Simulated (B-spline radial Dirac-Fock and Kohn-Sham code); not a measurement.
# Binding energies of Bk⁸⁵⁺

System: Bk⁸⁵⁺, [Ne] 3s2; nuclear rms radius 5.8153 fm (A = 247).

Input file task.json (cfg lists n, l and occupation; rrms is the nuclear radius in fm):

```json
{"items": [{
  "Z": 97,
  "q": 85,
  "cfg": [[1, 0, 2], [2, 0, 2], [2, 1, 6], [3, 0, 2]],
  "A": 247,
  "rrms": 5.8153,
  "do": ["binding"]
}]}
```

Command: `python xray_run.py task.json out`

Calculated with a B-spline atomic structure program, using Dirac-Fock energy differences between relaxed states, corrected for Breit and QED terms. Electron correlation is not included. Energies are counted from the vacuum level.

All terms are in eV, carry their sign (relaxation lowers the binding energy) and add up to the binding energy; ⟨r⟩ is the mean radius of the orbital in the initial state.

```
  subshell  −ε (Koopmans)  relaxation    Breit      QED  binding energy  ⟨r⟩ (bohr)
    K (1s)       141472.1      -32.88  -556.61  -311.29        140571.3       0.013
   L1 (2s)        33877.9       -4.63   -68.51   -55.15         33749.6       0.051
L2 (2p1/2)        33094.9       -7.66  -116.09    -6.58         32964.6       0.041
L3 (2p3/2)        27953.4       -4.49   -55.35    -8.31         27885.2       0.052
   M1 (3s)        13748.6       -0.31   -17.80   -15.10         13715.4       0.126
```

For the deepest level, K (1s), the Breit terms make up -0.396 % of the binding energy, QED -0.221 % and orbital relaxation -0.023 %.

Going to the tabulated ground configuration of the next ion removes an electron from M1 (3s), computed at 13715.4 eV. NIST lists 13720 ± 220 eV as the ionisation energy of this species (theoretical), +4.63 eV from the computed value, within the stated uncertainty.
